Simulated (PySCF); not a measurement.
**A survey of ¹⁹F NMR shifts**

All values are calculated (PySCF 2.14): NMR shieldings at PBE0/pcSseg-1/GIAO, structure optimised with GFN2-xTB. Fast rotation and ring inversion assumed for equivalent nuclei, no solvent model, no relativistic terms, one conformer.

Shieldings were converted by a linear fit to measured shifts: ¹⁹F (scatter 6.0 ppm rms, 7.0 ppm with the 5 outliers that the fit left out vs CFCl3, solution or neat liquid, with a term for F on sp3 carbon). Occasional misses reach two or three times the rms, and more in compound classes unlike the fitted ones.

Give the ¹⁹F shifts of `FC(F)[C@@H]1O[C@H](F)O[C@@H]1F`, `F[C@@H]1C[C@H](F)OC(F)(F)O1`, `C=N[SiH2][C@@H](F)CC`, `C[SiH2]N1CC(F)C1`, `F[C@@H]1OC[C@@H](C(F)(F)F)O1`, `C=CO[C@H](F)OC(F)(F)F`.

Answers


| compound | environment | δ (ppm) |
| --- | --- | --- |
| [F:1][CH:2]([F:3])[C@@H:4]1[O:5][C@H:6]([F:7])[O:8][C@@H:9]1[F:10] | F7: fluorine on an sp3 carbon | -74.5 |
| [F:1][CH:2]([F:3])[C@@H:4]1[O:5][C@H:6]([F:7])[O:8][C@@H:9]1[F:10] | F3: fluorine of a CF2 group | -124.1 |
| [F:1][CH:2]([F:3])[C@@H:4]1[O:5][C@H:6]([F:7])[O:8][C@@H:9]1[F:10] | F1: fluorine of a CF2 group | -124.4 |
| [F:1][CH:2]([F:3])[C@@H:4]1[O:5][C@H:6]([F:7])[O:8][C@@H:9]1[F:10] | F10: fluorine on an sp3 carbon | -133.2 |
| [F:1][C@@H:2]1[CH2:3][C@H:4]([F:5])[O:6][C:7]([F:8])([F:9])[O:10]1 | F8: fluorine of a CF2 group | -51.7 |
| [F:1][C@@H:2]1[CH2:3][C@H:4]([F:5])[O:6][C:7]([F:8])([F:9])[O:10]1 | F9: fluorine of a CF2 group | -54.4 |
| [F:1][C@@H:2]1[CH2:3][C@H:4]([F:5])[O:6][C:7]([F:8])([F:9])[O:10]1 | F1/5: fluorine on an sp3 carbon (×2) | -121.4 |
| C=N[SiH2][C@@H](F)CC | fluorine on an sp3 carbon | -211.0 |
| C[SiH2]N1CC(F)C1 | fluorine on an sp3 carbon | -168.6 |
| [F:1][C@@H:2]1[O:3][CH2:4][C@@H:5]([C:6]([F:7])([F:8])[F:9])[O:10]1 | F7/8/9: fluorine of a CF3 group (×3) | -78.9 |
| [F:1][C@@H:2]1[O:3][CH2:4][C@@H:5]([C:6]([F:7])([F:8])[F:9])[O:10]1 | F1: fluorine on an sp3 carbon | -82.5 |
| [CH2:1]=[CH:2][O:3][C@H:4]([F:5])[O:6][C:7]([F:8])([F:9])[F:10] | F8/9/10: fluorine of an OCF3 group (×3) | -60.4 |
| [CH2:1]=[CH:2][O:3][C@H:4]([F:5])[O:6][C:7]([F:8])([F:9])[F:10] | F5: fluorine on an sp3 carbon | -90.1 |

Run times: 6 timed runs behind this (PBE0/pcSseg-1 NMR shielding; inputs of 14 to 17 atoms) needed 48 to 72 s of wall time each (median 53 s), on one thread of Arm Neoverse N1 or Intel Xeon at 2.5 GHz. The hosts were shared with other jobs, which can slow a run.
